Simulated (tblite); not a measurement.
Start geometry of `CCO/C(=C\[SiH2]F)[SiH2][SiH3]` from a force field or distance geometry (Å):
```
atom  x, y, z in Å
C1    -2.600   -1.042    1.175
C2    -1.687   -0.709    0.010
O3    -0.448   -0.205    0.568
C4     0.357    0.382   -0.409
C5     0.477    1.712   -0.475
Si6   -0.373    2.993    0.520
F7    -0.108    4.405   -0.206
Si8    1.421   -0.762   -1.453
Si9    2.979   -1.833   -0.129
H10   -3.564   -1.441    0.818
H11   -2.810   -0.146    1.773
H12   -2.151   -1.778    1.846
H13   -1.491   -1.622   -0.547
H14   -2.154    0.031   -0.633
H15    1.143    2.179   -1.204
H16    0.195    3.055    1.906
H17   -1.831    2.750    0.577
H18    2.086    0.030   -2.518
H19    0.527   -1.751   -2.127
H20    3.862   -0.844    0.561
H21    2.318   -2.676    0.904
H22    3.840   -2.709   -0.959
```

Question: What comes out of this run: GFN2-xTB geometry optimisation, gas phase (tblite)?

Answer: 
```
atom  x, y, z in Å
C1    -2.405   -1.157    1.237
C2    -1.394   -0.980    0.114
O3    -0.773    0.274    0.283
C4     0.246    0.632   -0.558
C5     0.587    1.929   -0.526
Si6   -0.344    3.144    0.542
F7     0.298    4.599    0.233
Si8    1.232   -0.638   -1.566
Si9    2.565   -1.918   -0.171
H10   -2.913   -2.111    1.132
H11   -3.136   -0.354    1.204
H12   -1.899   -1.124    2.198
H13   -0.648   -1.787    0.150
H14   -1.897   -1.023   -0.862
H15    1.417    2.253   -1.134
H16   -0.137    2.965    1.974
H17   -1.747    3.285    0.175
H18    1.993    0.168   -2.527
H19    0.300   -1.441   -2.378
H20    3.461   -1.103    0.654
H21    1.783   -2.742    0.760
H22    3.398   -2.850   -0.934
```

The energy falls by 32.6 kJ/mol over 167 L-BFGS steps, the largest force on an atom goes from 1.78 to 0.008 eV/Å, and the atoms move by 0.589 Å rms after alignment. Among the bonds, C2–O3 and Si6–H16 change most and about equally (-0.041 Å). Bonds longer at the end by more than 0.005 Å: 6 of 21; shorter: 13. Among the angles that change most is Si6–C5–H15, from 110.3° to 120.7°. Among the dihedrals that turn most is C2–O3–C4–Si8, from -82° to -20°. Rotational constants go from 1036, 513.5, 383.6 to 1104, 507.7, 388.9 MHz. The orientation of the end geometry is arbitrary; only internal coordinates are fixed.

GFN2-xTB frequencies show an imaginary mode (39i cm⁻¹), so the point is no minimum at that level. 3 starts were optimised and ended at 0.00, 1.28 and 3.65 kcal/mol (GFN2-xTB); the lowest of these is shown.

These are computed values.

Wall-clock times with 22 atoms in the input: GFN2-xTB harmonic vibrations run, 1.3 s; GFN2-xTB geometry optimisation, 1.9 s. They ran on one thread of Arm Neoverse V1. This isn't a like-for-like benchmark. The hosts were shared, so the times are rough.
